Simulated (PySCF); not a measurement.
C₂H₄NO (SMILES C[N]C=O), doublet, at a GFN2-xTB geometry.

The PySCF input:
```python
from pyscf import gto, scf, mcscf, mrpt
import numpy

mol = gto.M(
    atom='''
C    -1.51263005   -0.26195055   -0.00835259
N    -0.31440112   -0.16756979   -0.73455845
C     0.85703204   -0.04582669   -0.16687219
O     1.25242822    0.56344039    0.80713494
H    -2.31937615    0.16986520   -0.60197710
H    -1.76486500   -1.31267809    0.18378564
H    -1.41030325    0.22237293    0.97424817
H     1.60951439   -0.56743129   -0.81987828
''',
    basis='6-31g',
    spin=1,
    verbose=4,
)

mf = scf.ROHF(mol)
mf.kernel()
mc = mcscf.CASSCF(mf, 5, 5)
mc.fix_spin_(ss=0.75)
mc.kernel()
occ = numpy.linalg.eigvalsh(mc.fcisolver.make_rdm1(mc.ci, mc.ncas, mc.nelecas))[::-1]
ss = mc.fcisolver.spin_square(mc.ci, mc.ncas, mc.nelecas)[0]
print('natural occupations', occ.round(4), ' <S^2>', round(ss, 4))
e2 = mrpt.NEVPT(mc).kernel()
print('E(NEVPT2) = %.10f' % (mc.e_tot + e2))
```

**Question.** What does this run give for the number of basis functions, nuclear repulsion energy, NEVPT2 correction, natural occupations of the active orbitals, total energy?

**Answer.** 
- number of basis functions: 44
- nuclear repulsion energy: 113.3429 Eh
- NEVPT2 correction: -0.3071 Eh
- natural occupations of the active orbitals: 1.98, 1.93, 1.00, 0.07, 0.02
- total energy: -207.5847 Eh

These values belong to the state on which the SCF converged, which isn't shown to be the lowest.
